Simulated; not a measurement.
Values are calculated unless marked as measured or tabulated.
Question: Species: Sg II. Configuration: [Rn] 5f14 6d3 7s2. Level of theory: Dirac Kohn-Sham, revPBE, spin-unpolarised, spherical densities, point nucleus; open shells fill j = l - 1/2 first (a radial shooting solver on a logarithmic mesh with Libxc functionals). Some entries of the table are withheld. Estimate them.

orbital  occ.  eigenvalue (hartree)  <r> (bohr)  <r^2> (bohr^2)
1s1/2       2             -6098.641     0.01081       0.0001687
2s1/2       2             -1207.025     0.04451        0.002426
2p1/2       2             -1167.479     0.03519        0.001610
2p3/2       4             -873.6267     0.04757        0.002764
3s1/2       2             -318.1261      0.1172             (1)
3p1/2       2             -300.4816      0.1092         0.01408
3p3/2       4             -230.2968      0.1313         0.02008
3d3/2       4             -204.6412      0.1122         0.01479
3d5/2       6             -191.9002      0.1184         0.01634
4s1/2       2                   (2)      0.2521         0.07199
4p1/2       2             -79.75526      0.2487         0.07066
4p3/2       4             -60.21102      0.2898         0.09544
4d3/2       4             -47.94804      0.2821         0.09164
4d5/2       6             -44.63099      0.2934         0.09890
4f5/2       6             -28.48718      0.2738         0.08678
4f7/2       8             -27.53543      0.2791         0.09004
5s1/2       2             -21.54666         (3)          0.2860
5p1/2       2             -18.06666      0.5179          0.3016
5p3/2       4             -12.74372      0.6019          0.4069
5d3/2       4                   (4)      0.6471          0.4753
5d5/2       6                   (5)      0.6742          0.5158
6s1/2       2              -3.63183         (6)           1.304
6p1/2       2              -2.51523       1.182           1.568
6p3/2       4              -1.58968       1.442           2.339
5f5/2       6              -1.45286      0.8531          0.8633
5f7/2       8              -1.31712      0.8772          0.9149
7s1/2       2              -0.51149       2.805           8.835
6d3/2       3              -0.45155       2.097           5.138
6d5/2       0              -0.39449       2.256           5.962
7p1/2       0              -0.30993       3.464           13.59
7p3/2       0              -0.22886       4.275           20.64

Answer: 
(1) 3s1/2 <r^2> (bohr^2): 0.01591
(2) 4s1/2 eigenvalue (hartree): -87.95467
(3) 5s1/2 <r> (bohr): 0.5055
(4) 5d3/2 eigenvalue (hartree): -7.82033
(5) 5d5/2 eigenvalue (hartree): -7.05032
(6) 6s1/2 <r> (bohr): 1.081

Time and hardware: the run behind this took 0.25 s of wall time on one thread of Arm Neoverse V2. The host was shared with other jobs.
